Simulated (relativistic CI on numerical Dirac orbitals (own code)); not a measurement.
# One change at a time: U LXXXIX

Base calculation: Dirac-Coulomb-Breit CI, KLI orbitals optimised for each configuration, model QED, unscaled Slater integrals.

Configuration list (outside the closed core 1s2): 2s², 2s2p, 2p², 2p3s, 2p3p, 2s3s, 2s3p, 2s3d, 2s4s, 2s4p, 2s4d, 2s4f, 3s², 3s3p, 3p². Levels of other configurations are missing.

Variants: (1) P86 correlation estimate; (2) QED terms removed. Shifts of the energy above 2s² ¹S0, in eV, for the lowest level and the first level of each name with at least 55 % of one term (blank where a level changes its place among those of its configuration and J or its character, or is not in the variant):

| Level | Base | Δ(1) | Δ(2) |
| --- | --- | --- | --- |
| 2s² ¹S0 | 0.0 | 0.0 | 0.0 |
| 2s2p ³P°0 | 261.5 | -0.2 | +38.1 |
| 2s2p ³P°1 | 301.8 | -0.2 | +38.1 |
| 2p² ³P0 | 715.3 | -0.5 | +76.4 |
| 2s2p ³P°2 | 4387.0 | -0.2 | +37.6 |
| 2s2p ¹P°1 | 4509.7 | -0.2 | +37.7 |
| 2p² ³P1 | 4778.8 | -0.5 | +76.9 |
| 2p² ¹D2 | 4795.2 | -0.5 | +76.9 |
| 2p² ³P2 | 8926.6 | -0.5 | +76.4 |
| 2p² ¹S0 | 9018.9 | -0.5 | +76.4 |
| 2s3s ³S1 | 18555.3 | +1.0 | +33.4 |
| 2s3s ¹S0 | 18606.9 | +1.0 | +33.8 |
| 2s3p ³P°1 | 18670.4 | +1.0 | +45.2 |
| 2s3p ³P°0 | 18673.0 | +1.0 | +45.0 |
| 2p3s ³P°0 | 18870.0 | +0.6 | +72.9 |
| 2p3s ³P°1 | 18873.2 | +0.6 | +72.6 |
| 2p3p ³D1 | 18937.0 | +0.7 | +84.4 |
| 2p3p ³P0 | 19019.9 | +0.7 | +84.0 |
| 2s3p ³P°2 | 19896.2 | +1.0 | +44.6 |
| 2s3p ¹P°1 | 19905.8 | +1.0 | +44.6 |
| 2s3d ³D1 | 19937.5 | +1.2 | +47.4 |
| 2s3d ³D2 | 19942.5 | +1.2 | +47.4 |

At this charge energies of transitions that change n are usually good to better than 1 %, and those within a shell (Δn = 0) to a few per cent.

Ionisation energy from one configuration of each of the two ions, the ground ones as tabulated or assumed: base 32372.4 eV; QED terms removed 32421 eV. The NIST ASD value (theoretical) is 32400 ± 300 eV.

LS names give the leading component of a level, which can be under half, so a name can repeat, a term be missing and a line seem to break the LS rules.

Time and hardware: 3 timed runs behind this took 0.26 to 0.69 s of wall time each, on one thread (processor not recorded).
